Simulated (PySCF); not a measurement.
# Highest orbital energy against ionisation energy along the noble gases

Calculated with PySCF 2.14, no spin-orbit coupling. Each cell gives −ε(HOMO) / ΔSCF in eV; NIST values include spin-orbit coupling, (s) semi-empirical, (t) theoretical.

| species | UHF | LDA | PBE | PBE0 | r2SCAN | NIST (lowest levels) |
| --- | --- | --- | --- | --- | --- | --- |
| He⁺ (x2c-TZVPPall with one added diffuse shell each of s, p type, spin-free X2C) | 54.378 / 54.378 | 41.087 / 52.799 | 42.025 / 54.212 | 45.153 / 54.292 | 43.201 / 54.386 | 54.418 (t) |
| Ne⁺ (x2c-TZVPPall with one added diffuse shell each of s, p, d type, spin-free X2C) | 42.085 / 39.269 | 31.205 / 41.407 | 31.215 / 41.122 | 34.200 / 40.991 | 32.003 / 41.122 | 40.963 |
| Ar⁺ (x2c-TZVPPall with one added diffuse shell each of s, p, d type, spin-free X2C) | 27.612 / 26.350 | 21.586 / 27.812 | 21.541 / 27.591 | 23.331 / 27.598 | 21.971 / 27.645 | 27.630 |
| Kr⁺ (x2c-TZVPPall with one added diffuse shell each of s, p, d type, spin-free X2C) | 24.213 / 23.237 | 19.171 / 24.620 | 19.039 / 24.313 | 20.604 / 24.353 | 19.460 / 24.435 | 24.360 |
| Xe⁺ (x2c-TZVPPall with one added diffuse shell each of s, p, d, f type, spin-free X2C) | 20.877 / 20.076 | 16.783 / 21.390 | 16.603 / 21.060 | 17.934 / 21.104 | 16.945 / 21.104 | 20.975 (s) |
| Rn⁺ (x2c-TZVPPall with one added diffuse shell each of s, p, d, f type, spin-free X2C) | 19.582 / 18.853 | 15.811 / 20.182 | 15.607 / 19.833 | 16.859 / 19.876 | 15.907 / 19.821 | 18.99 ± 0.06 (t) |

Task: How far is −ε(HOMO) from ΔSCF on average for each method, and why?

Result: UHF 1.10 eV; LDA -7.09 eV; PBE -7.02 eV; PBE0 -5.02 eV; r2SCAN -6.50 eV. Hartree-Fock orbital energies lack relaxation and so exceed the ΔSCF value; semilocal functionals have convex E(N) from self-interaction, so their HOMO lies far too high; exact exchange moves hybrids part of the way back.
